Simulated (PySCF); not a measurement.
The calculation used delta-SCF UKS SCAN, pcX-2 on the ionised atom, pcseg-1 elsewhere, spin-free X2C (PySCF 2.14.0). Geometries: PBE0-D3(BJ)/def2-SVP; isolated species, one conformer each. Values against the vacuum level. The 2p values add to the ΔSCF energy of one spin-free hole a correction within the shell (spin–orbit coupling, ligand field).

(1) Order these sites by rising C 1s binding energy.
A. C2 in `[CH3:1][CH2:2][N:3]([GeH3:4])[GeH3:5]`
B. C1 in `[CH2:1]=[CH:2][C:3]#[C:4][C:5]#[C:6][C:7]#[N:8]`
C. C3 in `[OH:1][c:2]1[cH:3][cH:4][cH:5][cH:6][c:7]1[F:8]`
D. Carbon in `[GeH3][CH2][SiH2][O][GeH3]`
E. C7 in `[CH3:1][CH2:2][CH2:3][C:4]1=[CH:5][SiH2:6][CH:7]=[CH:8]1`

(2) Order these sites by rising Si 1s binding energy.
A. Si2 in `[CH3:1][Si@@H:2]1[CH2:3][CH2:4][CH2:5][Si@@H:6]1[PH2:7]`
B. Silicon in `[GeH3][CH2][SiH2][O][GeH3]`
C. Silicon in `CCCC1=C[SiH2]C=C1`

(3) Order these sites by rising Si 2p3/2 binding energy.
A. Silicon in `[GeH3][CH2][SiH2][O][GeH3]`
B. Silicon in `CCCC1=C[SiH2]C=C1`
C. Si6 in `[CH3:1][Si@@H:2]1[CH2:3][CH2:4][CH2:5][Si@@H:6]1[PH2:7]`

## Answers

(1) E (289.43 eV), D (289.82 eV), C (290.41 eV), B (290.74 eV), A (291.39 eV).

The highest is bonded to N, C and 2 H, the lowest to C (double bond), H and Si; the range is 1.96 eV.

(2) A (1845.46 eV), C (1846.08 eV), B (1846.80 eV).

From the lowest up, the atoms are bonded to: 2 C, H and Si (1845.46); 2 C and 2 H (1846.08); O, C and 2 H (1846.80).

(3) C (105.78 eV), B (106.30 eV), A (106.85 eV).

The highest is bonded to O, C and 2 H, the lowest to C, H, P and Si; the range is 1.07 eV.

Run times: 6 timed runs behind this (inputs of 11 to 20 atoms) needed 32 s to 8.8 min of wall time each (median 78 s), on one thread of various Arm Neoverse and Intel Xeon processors (where recorded). Some hosts were shared with other jobs, which can slow a run.
